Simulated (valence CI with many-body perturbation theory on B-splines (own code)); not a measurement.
# Valence orbitals of Rn20+

Calculated by valence CI with perturbative core correlation (CI+MBPT): six valence electrons over a frozen Dirac-Fock core [Kr] 4d10 4f14, radial functions for each j: 9 s, 9 p, 8 d, 6 f, 3 g, 1 h, with the one-electron correlation potential Σ1, the two-electron term Σ2, the three-electron term Σ3, Breit, model QED; selected CI, second order for the rest, scaled by the run's own slope (own B-spline code, finite nucleus).

No measured spectrum was set against this ion. As an estimate, levels hold to about 250 cm⁻¹ or 0.2 % of their energy and the worst to 1 %, as in measured heavy ions of charge 2 to 7; those with d or f electrons hold less well. The list stops below the first excitations out of the core.

These are the spectroscopic orbitals of the CI (the correlating ones are not listed), shaped by the core and the other valence electrons. h is the expectation value of the core's Dirac-Fock operator, without the valence repulsion; Σ1 is computed up to l = 3 at one energy for each symmetry, that of its lowest orbital but kept below the first core excitation, so for empty shells it is not the orbital's own correlation shift; Breit and QED include the response of the core.

| Orbital | h (hartree) | Σ1 (cm⁻¹) | Breit (cm⁻¹) | QED (cm⁻¹) | ⟨r⟩ (bohr) |
| --- | --- | --- | --- | --- | --- |
| 5s1/2 | -28.463 | -23363 | 4837 | 4105 | 0.7294 |
| 6s1/2 | -16.761 | -7047 | 1981 | 1673 | 1.263 |
| 7s1/2 | -11.085 | -3177 | 987 | 845 | 1.944 |
| 8s1/2 | -7.8878 | -1754 | 576 | 493 | 2.762 |
| 5p1/2 | -26.396 | -22395 | 7294 | 330 | 0.7546 |
| 6p1/2 | -15.753 | -6781 | 2973 | 132 | 1.318 |
| 7p1/2 | -10.528 | -3157 | 1525 | 68.9 | 2.020 |
| 8p1/2 | -7.5472 | -1772 | 904 | 40.8 | 2.862 |
| 5p3/2 | -24.713 | -17626 | 3701 | 568 | 0.8114 |
| 6p3/2 | -14.985 | -5708 | 1570 | 239 | 1.391 |
| 7p3/2 | -10.109 | -2733 | 930 | 127 | 2.108 |
| 8p3/2 | -7.2923 | -1558 | 557 | 76.0 | 2.966 |
| 5d3/2 | -21.445 | -13761 | 2389 | -159 | 0.8730 |
| 6d3/2 | -13.356 | -4819 | 1056 | -70.0 | 1.507 |
| 7d3/2 | -9.1887 | -2464 | 589 | -39.0 | 2.268 |
| 5d5/2 | -21.128 | -12909 | 1474 | -23.2 | 0.8893 |
| 6d5/2 | -13.204 | -4604 | 654 | -10.5 | 1.526 |
| 7d5/2 | -9.103 | -2367 | 374 | -5.9 | 2.291 |
| 5f5/2 | -17.153 | -8443 | 414 | -103 | 1.013 |
| 6f5/2 | -11.24 | -3712 | 227 | -53.4 | 1.712 |
| 5f7/2 | -17.077 | -8233 | 73.9 | -62.5 | 1.019 |
| 6f7/2 | -11.201 | -3632 | 40.9 | -32.8 | 1.719 |
| 5g7/2 | -13.657 |  | 32.3 | -4.3 | 1.174 |
| 5g9/2 | -13.656 |  | -30.0 | 1.0 | 1.175 |

Among the shells of the start configuration 5s2 5p4, Σ1 is largest in size for 5s1/2, where it is 0.37 % of h.

Lowest root of each symmetry, sizes in configuration state functions:

```
J  Parity  Roots  Reference  Variational  Second order  Change by selected CI (cm⁻¹)  Change by second order (cm⁻¹)
0    even      2         24        14257        678275                        -15010                            -42
1    even      1         46        19669       1202546                        -13701                            -78
2    even      2         65        30945       2597929                        -13830                            -74
0     odd      2         25        27189        934901                        -20967                            -46
1     odd      2         66        58745       2281023                        -21263                            -79
2     odd      3         81        57753       3833042                        -21018                           -159
3     odd      2         72        53544       4259405                        -22201                           -150
4     odd      1         50        39516       3381422                        -22308                           -112
```

Run time: the calculation behind this took 8 min on one thread of Intel Xeon at 2.3 GHz. The host was shared with other jobs, which can slow a run.
